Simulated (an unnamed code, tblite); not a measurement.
Cost and result up the ladder for Co(tmeda)(acac)2 (C16H30CoN2O4) (53 atoms). Charge 0, multiplicity 4. Geometry: PBE-D4/def2-SVP.

```xyz
53

Co   -0.065    0.175   -0.024
N    -1.154    1.361   -1.578
C    -0.230    1.678   -2.674
C    -2.296    0.593   -2.090
C    -1.590    2.564   -0.851
C    -0.504    3.093    0.084
N    -0.129    2.104    1.107
C    -1.131    2.000    2.175
C     1.190    2.394    1.684
H    -0.731    2.294   -3.461
H     0.128    0.735   -3.127
H     0.658    2.213   -2.293
H    -2.875    1.173   -2.849
H    -2.948    0.309   -1.244
H    -1.917   -0.340   -2.549
H    -2.490    2.290   -0.264
H    -1.903    3.376   -1.555
H    -0.846    4.051    0.548
H     0.409    3.331   -0.498
H    -1.212    2.956    2.749
H    -0.840    1.187    2.866
H    -2.119    1.733    1.757
H     1.195    3.367    2.233
H     1.460    1.577    2.380
H     1.943    2.406    0.875
O     0.009   -1.455   -1.238
C     1.092   -2.023   -1.603
C     0.946   -3.433   -2.144
C     2.382   -1.436   -1.543
C     2.655   -0.114   -1.116
C     4.085    0.392   -1.154
O     1.783    0.725   -0.699
H     1.903   -3.875   -2.477
H     0.501   -4.076   -1.356
H     0.229   -3.433   -2.991
H     3.231   -2.040   -1.891
H     4.792   -0.330   -1.602
H     4.415    0.623   -0.119
H     4.127    1.345   -1.720
O    -1.886   -0.448    0.661
C    -2.050   -1.522    1.339
C    -3.469   -2.056    1.384
C    -1.032   -2.213    2.038
C     0.324   -1.803    2.120
C     1.293   -2.614    2.961
O     0.819   -0.780    1.538
H    -3.584   -2.933    2.048
H    -4.159   -1.253    1.716
H    -3.782   -2.340    0.357
H    -1.323   -3.116    2.592
H     0.816   -3.471    3.472
H     1.768   -1.956    3.717
H     2.110   -2.985    2.308
```

The unnamed code on 2 threads of AMD EPYC 7R13 on a shared host and a share (18 GiB) of an NVIDIA H100 80GB HBM3; xTB runs through tblite. Times are rough, summed over both states, and most runs start from the orbitals of an earlier one. B3LYP-D4/def2-TZVP serves as the yardstick here, not as an exact answer. Differences are given only for rows in sets of like size (and for xTB, whose basis is part of the method), since another set adds its own error. The other state is a doublet at its own geometry.

The 6-31G sets use Cartesian d functions. The xTB rows come from tblite. B3LYP takes the VWN-RPA correlation. Correlated methods freeze 27 core orbitals; core or outer-core shells of Co are correlated, in sets that lack core-valence functions. The rows differ in basis, and correlated rows in double-zeta sets carry the largest basis error. Single mean-field runs in def2-TZVP are fitted with def2-universal-jkfit.

Run but left out: HF/6-31G, HF/def2-SVP, HF/def2-TZVP, MP2/def2-SVP (doublet: ⟨S²⟩ 1.31 to 1.34, where a pure state has 0.75).

Correlated methods converge slowly with the basis, most of all in double-zeta sets.

xTB has no spin-polarisation term.

```
                             level  functions  wall time
                          GFN2-xTB        127          -
                          GFN1-xTB        157          -
    PBE-D4/def2-TZVP (with forces)        907       34 s
                    B3LYP-D4/6-31G        287       43 s
               r2SCAN-D4/def2-TZVP        907       48 s
                 PBE0-D4/def2-TZVP        907       54 s
                  RPA@PBE/def2-SVP        489       56 s
                B3LYP-D4/def2-TZVP        907       65 s
r2SCANh-D4/def2-TZVP (with forces)        907    1.7 min
```

Problem. Estimate what each level gives for the doublet − quartet (eV).

Solution. 
```csv
level,doublet − quartet (eV),difference from B3LYP-D4/def2-TZVP (eV),remarks
GFN2-xTB,-1.28,-1.75,–
GFN1-xTB,-1.45,-1.92,–
PBE-D4/def2-TZVP (with forces),-0.06,-0.53,–
B3LYP-D4/6-31G,0.60,–,spin-contaminated (⟨S²⟩ 0.92) (doublet)
r2SCAN-D4/def2-TZVP,0.26,-0.20,spin-contaminated (⟨S²⟩ 0.86) (doublet)
PBE0-D4/def2-TZVP,0.65,0.19,spin-contaminated (⟨S²⟩ 0.98) (doublet)
RPA@PBE/def2-SVP,0.56,–,–
B3LYP-D4/def2-TZVP,0.46,0.00,–
r2SCANh-D4/def2-TZVP (with forces),0.52,0.06,spin-contaminated (⟨S²⟩ 1.00) (doublet)
```
